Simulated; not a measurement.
Consider the redistribution: `[OH][SnH]([Cl])[Cl]` + `[CH3][In]([Cl])[Br]` → `[OH][SnH]([Cl])[Br]` + `[CH3][In]([Cl])[Cl]`.

Isolated molecules relaxed with PBE0-D4/def2-TZVP; ΔE leaves out vibrations. CBS: MP2 limit from def2 TZ/QZ plus the TZ coupled-cluster correction, frozen cores. DFT in def2-TZVPP. Elements past krypton have def2 core potentials. For Br, In, Sn outer-core shells are correlated without core-valence functions, which leaves a few kJ/mol of doubt a bond. Scalar relativity is left out up to krypton. One conformer a species, not always the lowest.

| species | r2SCANh-D4 energy (Eh) |
| --- | --- |
| `[OH][SnH]([Cl])[Cl]` | -1211.26574 |
| `[CH3][In]([Cl])[Br]` | -3264.53362 |
| `[OH][SnH]([Cl])[Br]` | -3325.22711 |
| `[CH3][In]([Cl])[Cl]` | -1150.57050 |

**Question.** Work out ΔE.

**Answer.** ΔE = (-3325.22711) + (-1150.57050) − (-1211.26574) − (-3264.53362) = 0.00175 Eh = +4.6 kJ/mol. CCSD(T)/CBS gives +4.3 kJ/mol.

Largest T1 diagnostic among the species: 0.012.

Leaving LDA and LC-ωPBE aside and taking each functional with its dispersion term where it has one, the values, not all of them listed here, spread over 1.7 kJ/mol, from BLYP-D4 to PBE-QIDH.

Wall-clock times of runs on species here (6 to 7 atoms): BLYP-D4/def2-TZVPP single point (4 runs), 1.7 to 8.1 s each on 2 to 4 threads; CCSD(T)/def2-TZVPP single point (4 runs), 5.5 s to 4.1 min each on 2 to 4 threads, plus one NVIDIA H100 GPU for one of the runs. The processor was Arm Neoverse V1 (where recorded). Some hosts and some GPUs were shared, and the program was a development build.
